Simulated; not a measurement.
Someone meant to run MP2/6-31G run with an electronic-structure code on H$_{7}$NSi$_{2}$, charge +1, doublet, geometry from GFN2-xTB (a state made from the parent by changing its charge; the spin is typed, not shown lowest).

Here is a job for the program.
Input:
```yaml
crystal:
  periodic: [false, false, false]
  atoms:
    - {symbol: Si, position_ang: [2.98048530, -0.41279200, 0.63720743]}
    - {symbol: N, position_ang: [-0.06542408, -0.78534899, -0.63195053]}
    - {symbol: Si, position_ang: [-2.94541518, 0.83377306, -0.29845458]}
    - {symbol: H, position_ang: [4.59929451, -0.29099341, -1.62991469]}
    - {symbol: H, position_ang: [2.89400970, 1.79991647, 2.25893881]}
    - {symbol: H, position_ang: [3.44753350, -2.87448654, 1.86618528]}
    - {symbol: H, position_ang: [-0.18947993, -2.27451265, -1.83024297]}
    - {symbol: H, position_ang: [-4.72209458, -1.18309583, 0.44375227]}
    - {symbol: H, position_ang: [-3.55686097, 1.56212207, -2.92221186]}
    - {symbol: H, position_ang: [-2.50541560, 2.86475798, 1.49460711]}
basis:
  gaussian:
    orbitals: 6-31G
total_charge: 1
magnetization: {spin_polarized: true, initial_magnetization: 1}
correlation: {method: mp2}
```

Output, abridged:

```
Functional definition: HF
636 factors; integrals over basis functions are off by at most 2.0e-4 eV
mean field evaluation 1: about -17242.7918 eV, gradient 5.8e1 eV
mean field evaluation 2: about -17242.8164 eV, gradient 5.8e1 eV
mean field evaluation 4: about -17249.1342 eV, gradient 4.7e1 eV
mean field evaluation 8: about -17279.7677 eV, gradient 1.1e1 eV
mean field evaluation 16: about -17284.3417 eV, gradient 2.2e-1 eV
mean field evaluation 32: about -17284.3476 eV, gradient 6.5e-3 eV
mean field evaluation 64: about -17284.4248 eV, gradient 2.2e-6 eV
mean field evaluation 96: about -17285.4535 eV, gradient 3.3e0 eV
mean field evaluation 128: about -17286.0621 eV, gradient 2.8e-6 eV
mean field evaluation 160: about -17285.0751 eV, gradient 2.4e-1 eV
mean field evaluation 192: about -17283.8714 eV, gradient 2.9e-1 eV
mean field evaluation 224: about -17283.9086 eV, gradient 2.9e-6 eV
mean field evaluation 256: about -17285.1872 eV, gradient 6.8e-5 eV
mean field evaluation 288: about -17285.1872 eV, gradient 5.2e-6 eV
mean field evaluation 320: about -17284.8534 eV, gradient 1.4e-1 eV
mean field evaluation 352: about -17285.2936 eV, gradient 5.1e-1 eV
mean field evaluation 384: about -17284.3818 eV, gradient 3.6e-1 eV
mean field evaluation 416: about -17285.5303 eV, gradient 3.3e0 eV
mean field evaluation 448: about -17286.0414 eV, gradient 4.8e-1 eV
mean field evaluation 480: about -17285.9056 eV, gradient 3.4e-1 eV
mean field evaluation 512: about -17285.6237 eV, gradient 8.5e-1 eV
mean field evaluation 544: about -17285.9815 eV, gradient 5.1e-1 eV
mean field evaluation 576: about -17286.1125 eV, gradient 3.9e-2 eV
mean field evaluation 608: about -17286.3420 eV, gradient 2.4e-4 eV
mean field evaluation 640: about -17278.3258 eV, gradient 9.9e0 eV
mean field evaluation 672: about -17284.5553 eV, gradient 7.6e0 eV
mean field evaluation 704: about -17286.3539 eV, gradient 1.1e0 eV
mean field evaluation 736: about -17286.0118 eV, gradient 1.0e0 eV
mean field evaluation 768: about -17286.5454 eV, gradient 4.5e-1 eV
mean field evaluation 800: about -17286.5676 eV, gradient 3.0e-8 eV
mean field evaluation 832: about -17286.5670 eV, gradient 2.4e-2 eV
mean field evaluation 864: about -17286.2431 eV, gradient 1.7e0 eV
mean field evaluation 896: about -17286.2554 eV, gradient 1.8e-1 eV
mean field evaluation 928: about -17283.0897 eV, gradient 3.5e0 eV
mean field evaluation 960: about -17284.3476 eV, gradient 7.0e-4 eV
mean field -17286.56764240 eV, -635.2696436019 hartree, gradient 5.8e-8 eV, S^2 6.025116; 43 other end points of the search recorded, 0 dependent functions left out
11 core orbitals not correlated
reference -17286.56764240 eV, -635.2696436019 hartree; 10, 9 occupied and 28, 29 virtual orbitals, 636 factors
second order -1.96397097 eV of doubles, -0.00000000 eV of singles
Total energy: -17288.53161337 eV, -635.3418182037 hartree
```

Task: Diagnose this run.

Result: Coordinates in bohr were typed under position_ang. The run ends without an error, but with the wrong result: -635.34182 Eh against -636.15583 Eh for the correct input (510.8 kcal/mol). Signs: <S^2> 6.03 in place of 0.76. Mend: convert them to ångström.
Input:
```diff
   atoms:
-    - {symbol: Si, position_ang: [2.98048530, -0.41279200, 0.63720743]}
-    - {symbol: N, position_ang: [-0.06542408, -0.78534899, -0.63195053]}
-    - {symbol: Si, position_ang: [-2.94541518, 0.83377306, -0.29845458]}
-    - {symbol: H, position_ang: [4.59929451, -0.29099341, -1.62991469]}
-    - {symbol: H, position_ang: [2.89400970, 1.79991647, 2.25893881]}
-    - {symbol: H, position_ang: [3.44753350, -2.87448654, 1.86618528]}
-    - {symbol: H, position_ang: [-0.18947993, -2.27451265, -1.83024297]}
-    - {symbol: H, position_ang: [-4.72209458, -1.18309583, 0.44375227]}
-    - {symbol: H, position_ang: [-3.55686097, 1.56212207, -2.92221186]}
-    - {symbol: H, position_ang: [-2.50541560, 2.86475798, 1.49460711]}
+    - {symbol: Si, position_ang: [1.57720490, -0.21844012, 0.33719565]}
+    - {symbol: N, position_ang: [-0.03462093, -0.41558879, -0.33441382]}
+    - {symbol: Si, position_ang: [-1.55864659, 0.44121370, -0.15793536]}
+    - {symbol: H, position_ang: [2.43384184, -0.15398708, -0.86251371]}
+    - {symbol: H, position_ang: [1.53144398, 0.95247478, 1.19537894]}
+    - {symbol: H, position_ang: [1.82435616, -1.52111277, 0.98754272]}
+    - {symbol: H, position_ang: [-0.10026846, -1.20362026, -0.96852287]}
+    - {symbol: H, position_ang: [-2.49882484, -0.62606735, 0.23482359]}
+    - {symbol: H, position_ang: [-1.88220977, 0.82663940, -1.54636792]}
+    - {symbol: H, position_ang: [-1.32580884, 1.51596464, 0.79091202]}
 basis:
```
